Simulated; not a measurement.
`C[N](C)[Zr]([CH3])([OH])[OH]` + NH₃ → `[CH3][Zr]([NH2])([OH])[OH]` + dimethylamine  (ligand exchange at a Zr–N bond)

Program: an electronic-structure code. Geometries: PBE0-D4/def2-TZVP. ΔE: electronic, gas phase. CBS: MP2 limit from def2 TZ/QZ plus the TZ coupled-cluster correction, frozen cores. This one scheme is used for every species. def2 core potentials past Kr. For Zr outer-core shells are correlated without core-valence functions, which leaves a few kJ/mol of doubt a bond. Each species was taken in one conformer, which may not be the lowest.

| species | CCSD(T)/def2-TZVPP energy (Eh) |
| --- | --- |
| `C[N](C)[Zr]([CH3])([OH])[OH]` | -372.71023 |
| NH₃ | -56.47595 |
| `[CH3][Zr]([NH2])([OH])[OH]` | -294.25137 |
| `CNC` | -134.92991 |

Work out ΔE.

ΔE = (-294.25137) + (-134.92991) − (-372.71023) − (-56.47595) = 0.00490 Eh = +12.9 kJ/mol. CCSD(T)/CBS gives +9.6 kJ/mol.

Largest T1 diagnostic among the species: 0.016.

The D4 term adds +10.4 kJ/mol with B3LYP and +6.3 kJ/mol with PBE0; it sums over pairs of atoms, weighted by their polarisabilities, and B3LYP, whose exchange is more repulsive, gets the larger term. From BLYP to BHLYP (50 % exact exchange), in def2-TZVPP and without D4, ΔE moves by −3.7 kJ/mol.

B3LYP here is the variant with VWN-RPA as its local correlation; programs differ in this.

Wall-clock times of runs on species here (4 to 18 atoms): PBE0-D4/def2-TZVPP single point (4 runs), 0.46 to 14 s each on 2 threads, plus one NVIDIA H100 GPU for 2 of the runs; PBE0-D4/def2-TZVP vibrational analysis (3 runs), 7.5 to 92 s each on 2 threads, plus one NVIDIA H100 GPU for one of the runs. The processor was AMD EPYC 7R13 (where recorded). Some hosts and some GPUs were shared, and the program was a development build.
